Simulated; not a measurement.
Starting geometry of a relaxation: Si(Me)4, multiplicity 3.

```xyz
17

C     -0.3948    -1.2203    -1.4551
Si    -0.0234     0.0221    -0.0241
C      0.0546     1.7612    -0.6751
C     -1.3148    -0.1399     1.3507
C      1.7124    -0.4315     0.7006
H     -1.4073    -1.0153    -1.8334
H     -0.4322    -2.2405    -1.0494
H      0.2960    -1.1477    -2.2237
H      0.2046     2.5163     0.1077
H     -0.9409     2.0370    -1.0634
H      0.7546     1.9050    -1.4608
H     -2.3051     0.0573     0.9865
H     -1.3693    -1.1606     1.7768
H     -1.0750     0.4840     2.2066
H      1.7752    -1.4017     1.1413
H      2.5069    -0.2856    -0.0504
H      1.9584     0.2604     1.5651
```
Charge 0, spin multiplicity 3.

Problem. Describe the outcome of relaxing it with PBE0/def2-TZVP, unrestricted.

Solution. After 41 energy evaluations the energy has fallen by 4.07 eV and it ends as separated C3H9Si + CH3 (closest contact Si2···H17 3.3 Å), SMILES C[Si](C)C.[CH3]. Against the intended bonding: No longer counted as bonds: Si2–C5 (1.93 → 4.38 Å). The end point (C1): not converged to a minimum (a soft mode at 21i cm⁻¹ is left).

Final geometry:
```xyz
17

C     -0.5140    -0.8945    -1.1856
Si    -0.4877     0.4529     0.1241
C     -0.5739     2.1548    -0.6692
C     -1.8936     0.2185     1.3493
C      3.3474    -1.6121     0.6151
H     -1.4486    -0.8569    -1.7573
H     -0.4355    -1.8861    -0.7341
H      0.3148    -0.7795    -1.8878
H     -0.5336     2.9449     0.0840
H     -1.5092     2.2710    -1.2291
H      0.2544     2.3092    -1.3644
H     -2.8622     0.2860     0.8402
H     -1.8370    -0.7590     1.8337
H     -1.8707     0.9830     2.1291
H      3.4425    -2.4659     1.2704
H      4.1142    -1.4115    -0.1191
H      2.4925    -0.9547     0.7007
```

At this level the state lies 3.92 eV above the end found at multiplicity 1. At the end point <S²> = 2.01. Which piece holds the spin is not read from the run. Distances between the pieces and their soft modes are only loosely converged. Bonds are judged by distance (1.2 times the sum of covalent radii, 1.32 for bridging hydrogen, 1.5 where pieces are held stiffly; atoms across a flat four-ring of two O, N, S or halogen bridges, and doubly bridged s-block atoms, are not joined).
